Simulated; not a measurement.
Results of a calculation; reference values are marked as such.
Excited configurations of U II: one electron is placed in a higher orbital outside [Rn] 5f4. The ground configuration is [Rn] 5f3 7s2. Level of theory: scalar-relativistic Kohn-Sham, PBE, spin-polarised, spherical densities, finite nucleus; open shells are filled with parallel spins first (spin-orbit coupling, left out, can overturn this in heavy ions); Fermi nuclear charge, rms radius 5.8571 fm (a radial shooting solver on a logarithmic mesh with Libxc functionals). Excitation = E - E(ground); binding = E(ion) - E, where the ion is the core of charge +2; n* = 2/sqrt(2 binding) in atomic units, and the quantum defect is n - n*.

outer orbital  excitation (eV)  binding (eV)  quantum defect  eigenvalue (eV)
6f                       7.643         3.603           2.114           -2.603
7s                      -0.464        11.711           4.844           -9.110
7p                       3.344         7.903           4.376           -6.043
7d                       6.573         4.673           3.587           -3.581
7f                       8.803         2.444           2.281           -1.861

The Delta-SCF ionisation energy is 11.247 eV (NIST Atomic Spectra Database: 11.6 eV, measured). Self-interaction in the functional shifts the binding energies and quantum defects, so they are the method's values and not measured ones. Open shells are spherical and high-spin; term and fine-structure splittings are not resolved. Spin-orbit splitting is averaged out at the scalar-relativistic level. A negative excitation energy means that this level of theory puts the configuration below the NIST ground configuration.

Cost: 7 timed runs behind this needed 0.42 to 0.56 s of wall time each (median 0.46 s), on one thread (processor not recorded).
